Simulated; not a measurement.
Isolated molecules relaxed with PBE0-D4/def2-TZVP; ΔE leaves out vibrations. CCSD(T)/CBS adds triple-zeta CCSD(T) − MP2 to the extrapolated MP2 energy (def2 sets, frozen cores). This one scheme is used for every species. DFT in def2-TZVPP. Elements past krypton have def2 core potentials. For Te outer-core shells are correlated without core-valence functions, which leaves a few kJ/mol of doubt a bond. One conformer a species, not always the lowest.

Reaction (formal exchange of groups at a Te–C bond): `C#CC[TeH]` + CH₃NH₂ → `NC[TeH]` + `C#CC`

| level | ΔE (kJ/mol) |
| --- | --- |
| PBE-D4 | -6.1 |
| PBE0 | -6.4 |
| r2SCANh | -6.4 |
| MP2/def2-TZVPP | -1.8 |
| CCSD/def2-TZVPP | -3.8 |
| CCSD(T)/def2-TZVPP | -3.6 |
| SCS-MP2/def2-QZVPP | -2.0 |
| HF/CBS(def2) | -4.5 |

(1) What does CCSD(T)/CBS give? (Estimate.)

Largest T1 diagnostic among the species: 0.011.

Answers

(1) The program gave: -4.5 kJ/mol. The listed levels differ from it by -1.6, -1.9, -1.9, 2.7, 0.7, 0.9, 2.5, 0.0 kJ/mol.

Leaving LDA and LC-ωPBE aside and taking each functional with its dispersion term where it has one, the values, not all of them listed here, spread over 2.1 kJ/mol, from r2SCAN-D4 to BHLYP-D4. LDA lies −3.6 kJ/mol from PBE without D4.

CCSD(T)/CBS has its own doubt, a few kJ/mol and more with outer-core shells, so smaller differences from it don't rank the levels.

Wall-clock times of runs on species here (7 to 8 atoms): PBE-D4/def2-TZVPP single point (4 runs), 0.7 to 2.4 s each; PBE0-D4/def2-TZVP vibrational analysis (4 runs), 21 s to 1.9 min each. They ran on 2 to 4 threads of Arm Neoverse V1 or Arm Neoverse V2 (where recorded). Some hosts were shared, so the times are rough. The program was a development build.
